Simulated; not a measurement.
Input:

```yaml
crystal:
  periodic: [false, false, false]
  atoms:
    - { symbol: C, position_ang: [-0.837233, 0.877493, -0.411404] }
    - { symbol: Sb, position_ang: [1.237883, 0.487208, -1.060956] }
    - { symbol: S, position_ang: [1.632099, -1.306443, 1.134117] }
    - { symbol: H, position_ang: [-0.877799, 1.448018, 0.527355] }
    - { symbol: H, position_ang: [-1.442914, -0.037457, -0.33806] }
    - { symbol: H, position_ang: [-1.267649, 1.504021, -1.212185] }
    - { symbol: H, position_ang: [1.324589, -1.715941, -0.174983] }
    - { symbol: H, position_ang: [0.323223, -1.314099, 1.480317] }
basis:
  gaussian: { orbitals: def2-SVP }
hamiltonian:
  xc: b3lyp
md:
  timestep: 0.5
  n_steps: 200
  ensemble: nve
  temperature: 300.0
  initial_velocities: maxwell_boltzmann
  seed: 5949
```

Launched with:

```bash
$ dft run input.yaml --threads 2 --pin off --max-ram 3072MiB --backend cpu --events-out ev --progress --plain --runs-dir out
```

Hardware: 2 threads of AMD EPYC 9R45 96-Core Processor (Zen 5), with other jobs on the host.

**Question.** Roughly how long does this run take, and how much memory?

**Answer.** 2.7 min, with a peak of 0.19 GiB, for 201 ionic steps.
